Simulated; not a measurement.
Reaction (redistribution): `C[NH][InH][F]` + `CC[BH][GeH3]` → `C[CH2][InH][F]` + `CN[BH][GeH3]`

Gas-phase electronic energies from the program, PBE0-D4/def2-TZVP geometries. CCSD(T)/CBS is the MP2 limit (def2-TZVPP, def2-QZVPP) plus CCSD(T) − MP2 in def2-TZVPP, frozen cores. Functionals use def2-TZVPP. B3LYP here is the variant with VWN-RPA as its local correlation; programs differ in this. Elements past krypton have def2 core potentials. For Ge, In outer-core shells are correlated without core-valence functions, which leaves a few kJ/mol of doubt a bond. Scalar relativity is left out up to krypton. Each species was taken in one conformer, which may not be the lowest.

Q: Is it downhill or uphill in electronic energy at CCSD(T)/CBS, and by how much? (An estimate is asked.)

A: Computed: Downhill: ΔE = -1.25 eV.

Q: What do these levels give: PBE0-D4, B3LYP, MP2/def2-TZVPP, SCS-MP2/def2-QZVPP, HF/CBS(def2), CCSD/CBS(def2)? (Estimate.)

A: The calculation gave: PBE0-D4 -1.31, B3LYP -1.32, MP2/def2-TZVPP -1.30, SCS-MP2/def2-QZVPP -1.26, HF/CBS(def2) -1.15, CCSD/CBS(def2) -1.23 eV.

Largest T1 diagnostic among the species: 0.016.

In def2-TZVPP, CCSD(T) changes the Hartree–Fock value by −0.13 eV (the triples alone add −0.02 eV) and MP2 changes it by −0.15 eV.

Wall-clock times of runs on species here (9 to 13 atoms): PBE0-D4/def2-TZVPP single point (4 runs), 2.1 to 4.2 s each; CCSD(T)/def2-TZVPP single point (4 runs), 1.7 to 5.8 min each. They ran on 4 threads of Arm Neoverse V1 or Intel Xeon Platinum 8259CL (where recorded). Some hosts were shared with other jobs. The program was a development build.
